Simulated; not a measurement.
Tuning the range parameter of LC-ωPBE so that −HOMO meets the ionisation energy; basis def2-SVP. System: Cu(IMe)(CN) (C₆H₈CuN₃). Total charge 0; singlet. Geometry: PBE-D4/def2-SVP. The ionised state is a doublet.

Geometry of the singlet:

```xyz
18

Cu   -0.287   -1.716    1.175
C    -0.031   -0.166    0.114
N     0.456    1.052    0.507
C     0.867    1.347    1.871
C     0.505    1.944   -0.552
C     0.033    1.272   -1.651
N    -0.285   -0.008   -1.223
C    -0.824   -1.063   -2.066
H     1.942    1.616    1.906
H     0.267    2.180    2.289
H     0.700    0.438    2.478
H     0.865    2.972   -0.444
H    -0.098    1.599   -2.687
H    -0.964   -1.961   -1.435
H    -1.802   -0.763   -2.493
H    -0.123   -1.303   -2.890
C    -0.534   -3.239    2.220
N    -0.687   -4.202    2.883
```

```json
{"ω (1/bohr)": "0.1", "HOMO (eV)": "-6.62", "LUMO (eV)": "-0.15", "vertical IE (eV)": "8.31", "HOMO + IE (eV)": "1.69"}
{"ω (1/bohr)": "0.15", "HOMO (eV)": "-7.25", "LUMO (eV)": "0.38", "vertical IE (eV)": "8.46", "HOMO + IE (eV)": "1.21"}
{"ω (1/bohr)": "0.2", "HOMO (eV)": "-7.79", "LUMO (eV)": "0.79", "vertical IE (eV)": "8.61", "HOMO + IE (eV)": "0.83"}
{"ω (1/bohr)": "0.3", "HOMO (eV)": "-8.63", "LUMO (eV)": "1.34", "vertical IE (eV)": "8.78", "HOMO + IE (eV)": "0.14"}
```

Question: Where does the tuning condition hold?

Answer: Not within the range that was run.

Time and hardware: 8 timed runs behind this (inputs of 18 atoms) took 6 to 37 s of wall time each (median 18 s), on 2 threads of AMD EPYC 7R13. Launch command: `dft run in.yaml --threads 2 --pin off --events-out ev --progress --plain --max-ram 32768MiB --backend cpu`. The hosts were shared, and the program was a development build.
